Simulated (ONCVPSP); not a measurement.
# Pseudopotential generation for platinum (Pt): ONCV, PBEsol, scalar-relativistic.

ONCVPSP 4.0.1 input, shortened (lines: element, Z, core and valence counts, functional; n l f; lmax; l rc ep ncon nbas qcut; lloc lpopt rc5 dvloc0; l nproj debl; icmod fcfact rcfact), PBEsol, scalar-relativistic:

```
  Pt 78.00    9    5  -116133      upf
    1    0    2.00
    2    0    2.00
    2    1    6.00
    3    0    2.00
    3    1    6.00
    3    2   10.00
    4    0    2.00
    4    1    6.00
    4    2   10.00
    4    3   14.00
    5    0    2.00
    5    1    6.00
    5    2    9.00
    6    0    1.00
    3
    0    1.80    0.00    3    7    6.40
    1    1.05    0.00    4    8    6.40
    2    0.55    0.00    4    7   20.20
    3    0.55    0.00    4    9   36.20
    4    5    0.55    0.00
    0    2    3.60
    1    1    3.00
    2    1    2.00
    3    2    0.50
    3    5.50    1.00
```

All-electron outer shells of the reference configuration (PBEsol, scalar-relativistic, ld1.x):

```json
{"shell": "4d", "level (eV)": "-306.68", "outermost node (bohr)": "0.20", "outermost maximum (bohr)": "0.42"}
{"shell": "5s", "level (eV)": "-101.88", "outermost node (bohr)": "0.49", "outermost maximum (bohr)": "0.87"}
{"shell": "4f", "level (eV)": "-70.14", "outermost node (bohr)": "–", "outermost maximum (bohr)": "0.38"}
{"shell": "5p", "level (eV)": "-56.04", "outermost node (bohr)": "0.53", "outermost maximum (bohr)": "0.98"}
{"shell": "5d", "level (eV)": "-6.17", "outermost node (bohr)": "0.57", "outermost maximum (bohr)": "1.26"}
{"shell": "6s", "level (eV)": "-5.70", "outermost node (bohr)": "1.14", "outermost maximum (bohr)": "2.38"}
```

Question: Does this generation succeed?

Answer: No. ONCVPSP 4.0.1 stopped with "oncvpsp: lschvkbb ERROR 3 2 100": the bound-state solver with the separable projectors failed. The 5d radius of 0.55 bohr lies inside the outermost node of the all-electron wave at 0.57 bohr.

The ONCVPSP run behind this lasted 3.7 s of wall time on one thread (processor not recorded).
